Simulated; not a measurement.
C2H2N, SMILES `C#C[NH+]` (charge 1, multiplicity 3).

Cartesian coordinates (Å):
SMILES: C(#C)[NH+]
```xyz
5

C      1.2216     0.0762    -0.0456
C     -0.0659    -0.0036    -0.2158
N     -1.2214    -0.0744    -0.3686
H      2.2867     0.1391     0.0952
H     -2.2210    -0.1372    -0.5009
```
Charge +1, spin multiplicity 3.

Problem. Give the CASSCF energy and the corrected energy for the program with frozen-core SC-NEVPT2@CASSCF(2e,2o)/cc-pVTZ // PBE0-D3(BJ)/def2-TZVP.

Solution. 
A triplet with two electrons in two orbitals has each orbital singly occupied, so CASSCF here is the same as ROHF. The CASSCF energy is -130.9832 Ha. The corrected energy is -131.4340 Ha.
